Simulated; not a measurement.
`C[O][W]([CH3])(=[S])=[S]`. Total charge 0; spin multiplicity 1. W: def2 effective core potential.

Cartesian coordinates in Å:
```
C -0.614 -2.064 0.957
O -0.563 -0.951 0.099
W 0.565 0.216 -0.765
C -0.036 2.167 -0.272
S 0.420 0.100 -2.886
S 2.579 0.055 -0.112
H 0.311 -2.148 1.533
H -1.460 -1.938 1.636
H -0.762 -2.969 0.364
H 0.596 2.906 -0.768
H 0.036 2.310 0.811
H -1.071 2.315 -0.597
```

Problem. List the harmonic frequencies (cm⁻¹, unscaled) at PBE0-D4/def2-TZVP. (Best estimate.)

Solution. Computed: 47, 84, 90, 164, 175, 177, 187, 214, 244, 551, 554, 559, 575, 652, 691, 1160, 1174, 1183, 1210, 1411, 1416, 1471, 1483, 1488, 3036, 3043, 3126, 3128, 3133, 3142.

Problem. Is this a minimum?

Solution. Yes, all 30 modes are real.

Problem. Give the ideal-gas thermochemistry at 298.15 K and 1 bar (rigid rotor, harmonic oscillator; point group C1, symmetry number 1).

Solution. Zero-point energy 212.7 kJ/mol; H(298) − E = 240.7 kJ/mol; entropy 422.3 J/(mol·K), of which translation 179.7, rotation 122.4, vibration 120.1; G(298) − E = 114.8 kJ/mol. Modes under 100 cm⁻¹ are hindered rotations or soft bends, so the harmonic entropy is rough.

Wall times of runs on this molecule (12 atoms): PBE0-D4/def2-TZVP relaxation, 3.1 min; PBE0-D4/def2-TZVP vibrational analysis, 9.7 min. They ran on 8 threads of AMD EPYC. The hosts were shared, so the times are rough. The program was a development build.
